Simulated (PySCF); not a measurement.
One formula, [C6H6F]+, several structures.

PySCF, wB97X-D/def2-SVPD, density fitting, gas phase; each molecule at its own GFN2-xTB geometry, one conformer. Singlet excitations by full TDDFT with frozen cores and triplets by Tamm–Dancoff TDDFT. 

Torsions of the conformers computed, which needn't be the lowest (atom-mapped SMILES):
- `[CH:1]#[C:2]/[C:3]([F:4])=[CH:5]\[CH+:6][CH3:7]`: C3–C5–C6–C7 180°
- `[CH2:1]=[C:2]([F:3])[CH2:4][c+:5]1[cH:6][cH:7]1`: C1–C2–C4–C5 116°, C2–C4–C5–C6 70°
- `[CH2:1]=[C:2]([CH3:3])[c:4]1[cH+:5][c:6]1[F:7]`: C1–C2–C4–C5 180°
- `[CH:1]#[C:2]/[C:3]([F:4])=[CH:5]/[CH+:6][CH3:7]`: C3–C5–C6–C7 180°

Reference: `FC1=CC[CH+]C=C1`, with HOMO energy -14.97 eV, LUMO energy -7.16 eV, lowest singlet excitation 3.81 eV, lowest triplet excitation 2.06 eV and mean polarisability 63.8 au.

Changes against it:

| molecule | Δ electronic energy (kcal/mol) | Δ HOMO energy (eV) | Δ LUMO energy (eV) | Δ lowest singlet excitation (eV) | Δ lowest triplet excitation (eV) | Δ mean polarisability (au) |
| --- | --- | --- | --- | --- | --- | --- |
| C=C(F)C[c+]1cc1 | +48.0 | +1.06 | +2.00 | +0.76 | +1.91 | -2.9 |
| FC1=CC=C[CH+]C1 | -6.5 | -0.04 | +0.23 | +0.15 | +0.28 | -0.3 |
| C=C(C)c1[cH+]c1F | +46.8 | +0.11 | +1.31 | +1.46 | +1.00 | +1.1 |
| C#C/C(F)=C/[CH+]C | +49.6 | -0.16 | -0.16 | -0.18 | +0.29 | +18.8 |

Rows whose labels were lost:

| row | Δ electronic energy (kcal/mol) | Δ HOMO energy (eV) | Δ LUMO energy (eV) | Δ lowest singlet excitation (eV) | Δ lowest triplet excitation (eV) | Δ mean polarisability (au) |
| --- | --- | --- | --- | --- | --- | --- |
| P | +11.2 | -0.53 | -0.11 | +0.10 | +0.35 | -1.2 |
| Q | +49.5 | -0.27 | -0.13 | -0.13 | +0.35 | +13.0 |

Task: Which row belongs to which of `F[C@@H]1C=CC=C[CH+]1` and `C#C/C(F)=C\[CH+]C`?

Result: P = `F[C@@H]1C=CC=C[CH+]1` and Q = `C#C/C(F)=C\[CH+]C`. P and Q are told apart most clearly by the electronic energy (+11.2 against +49.5 kcal/mol); Q comes close to the labelled row of `C#C/C(F)=C/[CH+]C` in every column.

The pairwise dispersion term of wB97X-D wasn't added to the energies; at a given geometry it leaves orbitals and properties as they are.

Timing: 7 timed runs behind this (TDDFT wB97X-D/def2-SVPD; inputs of 13 atoms) took 22 to 33 s of wall time each (median 26 s), on one thread of various Arm Neoverse and Intel Xeon processors (where recorded). Some hosts were shared with other jobs, which can slow a run.
